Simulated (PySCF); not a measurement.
How do the members of this family differ from one of them?

PySCF, CAM-B3LYP/def2-SVPD, density fitting, gas phase; each molecule at its own PBE0-D3(BJ)/def2-SVP geometry, one conformer. Singlet excitations by full TDDFT with frozen cores, triplets by Tamm–Dancoff TDDFT and ionisation energies by ΔSCF, from the lowest of the holes tried. 

Torsions of the conformers computed, which needn't be the lowest (atom-mapped SMILES):
- `[CH3:1][CH2:2][CH2:3][N:4]([SiH3:5])[GeH3:6]`: C1–C2–C3–N4 -179°, C2–C3–N4–Si5 92°
- `[O:1]=[CH:2][N:3]([SiH3:4])[GeH3:5]`: O1–C2–N3–Si4 180°
- `[CH2:1]=[CH:2][N:3]([SiH3:4])[GeH3:5]`: C1–C2–N3–Si4 180°
- `[F:1][C:2]([F:3])([F:4])[CH2:5][N:6]([SiH3:7])[GeH3:8]`: F1–C2–C5–N6 58°, C2–C5–N6–Si7 -87°
- `[CH3:1][B:2]([CH3:3])[N:4]([SiH3:5])[GeH3:6]`: C1–B2–N4–Si5 178°
- `[CH3:1][CH:2]([CH3:3])[N:4]([SiH3:5])[GeH3:6]`: C1–C2–N4–Si5 133°

Reference: `C[N]([SiH3])[GeH3]`, with HOMO energy -8.12 eV, LUMO energy 0.86 eV, lowest singlet excitation 5.76 eV, lowest triplet excitation 5.45 eV, mean polarisability 79.3 au, dipole moment 0.79 D and vertical ionisation energy 8.70 eV.

Changes against it:

| molecule | Δ HOMO energy (eV) | Δ LUMO energy (eV) | Δ lowest singlet excitation (eV) | Δ lowest triplet excitation (eV) | Δ mean polarisability (au) | Δ dipole moment (D) | Δ vertical ionisation energy (eV) |
| --- | --- | --- | --- | --- | --- | --- | --- |
| C=C[N]([SiH3])[GeH3] | +0.60 | -0.01 | -0.27 | -1.45 | +12.1 | -0.06 | -0.58 |
| FC(F)(F)C[N]([SiH3])[GeH3] | -0.59 | -0.12 | +0.43 | +0.36 | +11.5 | +1.15 | +0.54 |
| CB(C)[N]([SiH3])[GeH3] | -1.05 | -0.14 | +1.07 | +0.80 | +23.5 | -0.26 | +0.97 |
| CC(C)[N]([SiH3])[GeH3] | +0.08 | +0.02 | +0.19 | +0.15 | +22.6 | +0.23 | -0.22 |

Rows whose labels were lost:

```
row  Δ HOMO energy (eV)  Δ LUMO energy (eV)  Δ lowest singlet excitation (eV)  Δ lowest triplet excitation (eV)  Δ mean polarisability (au)  Δ dipole moment (D)  Δ vertical ionisation energy (eV)
  P               -1.22               -0.15                             -0.17                             -0.37                        +0.7                +2.08                              +1.28
  Q               +0.05               +0.06                             +0.12                             +0.09                       +23.6                +0.12                              -0.16
```

Which row belongs to which of `CCC[N]([SiH3])[GeH3]` and `O=C[N]([SiH3])[GeH3]`?

P = `O=C[N]([SiH3])[GeH3]` and Q = `CCC[N]([SiH3])[GeH3]`. P and Q are told apart most clearly by the mean polarisability (+0.7 against +23.6 au); Q comes close to the labelled row of `CC(C)[N]([SiH3])[GeH3]` in every column.

Which row has the smallest HOMO–LUMO gap and which the largest, and does the HOMO or the LUMO shift more there?

Smallest, counted from the reference: `C=C[N]([SiH3])[GeH3]`, -0.61 eV (HOMO +0.60, LUMO -0.01), the larger shift being that of the HOMO. Largest: P, +1.07 eV (HOMO -1.22, LUMO -0.15), the larger shift being that of the HOMO.

Time and hardware: 7 timed runs behind this (TDDFT CAM-B3LYP/def2-SVPD; inputs of 12 to 19 atoms) took 53 s to 3.7 min of wall time each (median 98 s), on one thread of Arm Neoverse V1 or Arm Neoverse V2. The hosts were shared, so the times are rough.
